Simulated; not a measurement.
Species: Pa5+. Configuration: [Rn].

Calculated with a radial shooting solver on a logarithmic mesh with Libxc functionals: scalar-relativistic Kohn-Sham, r2SCAN, spin-polarised, spherical densities, finite nucleus; meta-GGA in the generalised Kohn-Sham scheme; Fermi nuclear charge, rms radius 5.6995 fm.

Energy parts (hartree):
total: -27189.7281
kinetic: 31798.5173
electron-nucleus: -68493.1693
Hartree: 9966.0418
exchange-correlation: -461.1179

Orbitals (lengths in bohr, moments of r in powers of bohr; <r^-3> diverges for s and p1/2; r(90%) holds 90 % of the orbital's charge):
1s: occ. 2; eigenvalue (hartree) -4155.341; r(90%) 0.0257; <r^2> 0.0002702; <r> 0.01388
2s: occ. 2; eigenvalue (hartree) -776.7240; r(90%) 0.0910; <r^2> 0.004040; <r> 0.05826
2p: occ. 6; eigenvalue (hartree) -648.2995; r(90%) 0.0885; <r^2> 0.003592; <r^-3> 45360; <r> 0.05413
3s: occ. 2; eigenvalue (hartree) -197.4482; r(90%) 0.221; <r^2> 0.02584; <r> 0.1502
3p: occ. 6; eigenvalue (hartree) -161.5602; r(90%) 0.231; <r^2> 0.02761; <r^-3> 10980; <r> 0.1542
3d: occ. 10; eigenvalue (hartree) -129.7366; r(90%) 0.217; <r^2> 0.02300; <r^-3> 1228; <r> 0.1403
4s: occ. 2; eigenvalue (hartree) -51.78832; r(90%) 0.466; <r^2> 0.1197; <r> 0.3258
4p: occ. 6; eigenvalue (hartree) -40.01391; r(90%) 0.506; <r^2> 0.1392; <r^-3> 2867; <r> 0.3502
4d: occ. 10; eigenvalue (hartree) -27.89381; r(90%) 0.538; <r^2> 0.1525; <r^-3> 292.1; <r> 0.3640
4f: occ. 14; eigenvalue (hartree) -15.00504; r(90%) 0.562; <r^2> 0.1538; <r^-3> 64.68; <r> 0.3622
5s: occ. 2; eigenvalue (hartree) -13.02402; r(90%) 0.963; <r^2> 0.5205; <r> 0.6827
5p: occ. 6; eigenvalue (hartree) -9.40483; r(90%) 1.09; <r^2> 0.6578; <r^-3> 664.5; <r> 0.7659
5d: occ. 10; eigenvalue (hartree) -5.48462; r(90%) 1.31; <r^2> 0.9140; <r^-3> 55.76; <r> 0.8977
6s: occ. 2; eigenvalue (hartree) -3.55577; r(90%) 2.06; <r^2> 2.373; <r> 1.461
6p: occ. 6; eigenvalue (hartree) -2.59145; r(90%) 2.42; <r^2> 3.259; <r^-3> 130.7; <r> 1.712

The highest occupied level is 6p at -70.517 eV. The density falls to 0.001 e/bohr^3 at r = 3.32 bohr. Summed over all electrons, <r^2> = 43.65 bohr^2, which gives a Langevin (diamagnetic) susceptibility term of -34.6 x 10^-6 cm^3/mol. The electron density at the nucleus is 6.295e+06 e/bohr^3 (large components only). For comparison, the ionisation energy in NIST's Atomic Spectra Database is 72 eV (theoretical). In exact Kohn-Sham theory the highest level is minus the ionisation energy, but local and semilocal functionals leave it too shallow, through self-interaction and a potential that decays too fast; potentials with the right tail come closer.

Beside tabulated values, note that scalar-relativistic runs lack spin-orbit coupling.

The run behind this needed 0.31 s of wall time on one thread (processor not recorded).
